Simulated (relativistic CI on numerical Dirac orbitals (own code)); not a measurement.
# Ds LXXXV: sensitivity of the levels to the model

Base calculation: Dirac-Coulomb-Breit CI, KLI orbitals optimised for each configuration, a model potential for QED, unscaled Slater integrals.

Configuration list (outside the closed core [Ne]): 3s²3p⁶3d⁸, 3s²3p⁵3d⁹, 3s²3p⁴3d¹⁰, 3s3p⁶3d⁹, 3p⁶3d¹⁰, 3s3p⁵3d¹⁰, 3s²3p⁶3d⁷4s, 3s²3p⁶3d⁷4p, 3s²3p⁶3d⁷4d, 3s²3p⁴3d⁹4s, 3s²3p⁵3d⁸4s, 3s²3p⁶3d⁷4f, 3s²3p⁶3d⁶4s², 3s²3p⁴3d⁹4p, 3s²3p⁵3d⁸4p, 3s²3p⁴3d⁹4d, 3s²3p⁶3d⁶4s4p, 3s3p⁵3d⁹4s, 3s²3p⁶3d⁶4s4d, 3s²3p⁵3d⁸4d, 3s²3p⁶3d⁷5s, 3s²3p⁶3d⁶4p², 3s²3p⁵3d⁷4s², 3s²3p⁵3d⁸4f, 3s²3p⁶3d⁷5p, 3s3p⁵3d⁹4p, 3s²3p⁶3d⁶4p4d, 3s3p⁶3d⁸4s, 3s²3p⁵3d⁷4s4p, 3s²3p⁶3d⁷5d, 3s²3p⁶3d⁷5f, 3s3p⁵3d⁹4d, 3s²3p⁶3d⁷5g, 3s3p⁶3d⁸4p, 3s²3p⁴3d⁸4s², 3p⁶3d⁹4s. Levels of other configurations are missing.

The lowest level and the first level of each name with at least 55 % of one term (blank where a level has no safe partner in the second run):

```
          Level  Base (eV)  Shift (eV)
  3s²3p⁶3d⁸ ³F4       0.00        0.00
  3s²3p⁶3d⁸ ¹S0      53.24        0.00
  3s²3p⁶3d⁸ ³F3     438.83        0.00
  3s²3p⁶3d⁸ ¹G4     460.90        0.00
  3s²3p⁶3d⁸ ³P1     466.09        0.00
  3s²3p⁶3d⁸ ³F2     889.66        0.00
  3s²3p⁶3d⁸ ³P0     932.17       -0.01
 3s²3p⁵3d⁹ ³F°4    1064.18       -0.99
 3s²3p⁵3d⁹ ³D°3    1108.13       -0.99
 3s²3p⁵3d⁹ ¹P°1    1127.55       -0.99
 3s²3p⁵3d⁹ ³P°0    1542.69       -0.99
 3s²3p⁴3d¹⁰ ³P2    2182.11       -1.81
 3s²3p⁴3d¹⁰ ¹S0    2217.71       -1.80
 3s²3p⁵3d⁹ ³F°2    3992.59       -0.99
   3s3p⁶3d⁹ ³D3    4028.06       -0.97
3s²3p⁶3d⁷4s ⁵F4    4420.33       -1.08
3s²3p⁶3d⁷4s ³H6    4441.06       -1.07
3s²3p⁶3d⁷4s ¹H5    4445.25       -1.07
3s²3p⁶3d⁷4s ³P0    4448.13       -1.10
3s²3p⁶3d⁷4s ³F2    4466.05       -1.12
   3s3p⁶3d⁹ ³D1    4471.03       -0.96
```

At this charge energies of transitions that change n are usually good to better than 1 %, and those within a shell (Δn = 0) to a few per cent.

Problem. One thing was changed in a second run, which moved the levels as shown. Which?
A. one mean potential for all configurations
B. QED terms removed
C. Breit term removed
D. configuration mixing switched off

Solution. A. One mean potential for all configurations. One potential for all configurations removes the relaxation of the orbitals, which moves whole configurations and changes the integrals a little.

LS names give the leading component of a level, which can be under half, so a name can repeat, a term be missing and a line seem to break the LS rules.

Of two timed runs behind this, the shorter took 10 s of wall time and the longer 15 s, on one thread (processor not recorded).
